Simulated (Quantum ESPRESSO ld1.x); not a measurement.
The radon ion Rn10+, configuration [Xe] 4f14 5d6 6s2 (not the ground configuration). Method: Dirac Kohn-Sham, BLYP, spin-unpolarised, spherical densities, point nucleus; open shells fill j = l - 1/2 first; computed with ld1.x of Quantum ESPRESSO 7.5.

Normalised radial functions P(r) = r R(r) (large component), r in bohr:

r,4f5/2
0.001374,0.0000
0.002099,0.0000
0.003233,0.0000
0.00494,0.0000
0.00761,0.0001
0.01163,0.0005
0.01777,0.0021
0.02737,0.0092
0.04182,0.0358
0.06442,0.1272
0.09844,0.3717
0.1516,0.8671
0.2317,1.4450
0.354,1.6121
0.5453,1.0963
0.8333,0.4123
1.284,0.0659
1.961,0.0033
3.021,0.0000
4.617,0.0000

4f5/2: eigenvalue -384.71 eV, 0 radial nodes, <r> = 0.402 bohr, 90 % of the charge inside 0.630 bohr.

Time and hardware: the run behind this took 0.74 s of wall time on one thread (processor not recorded).
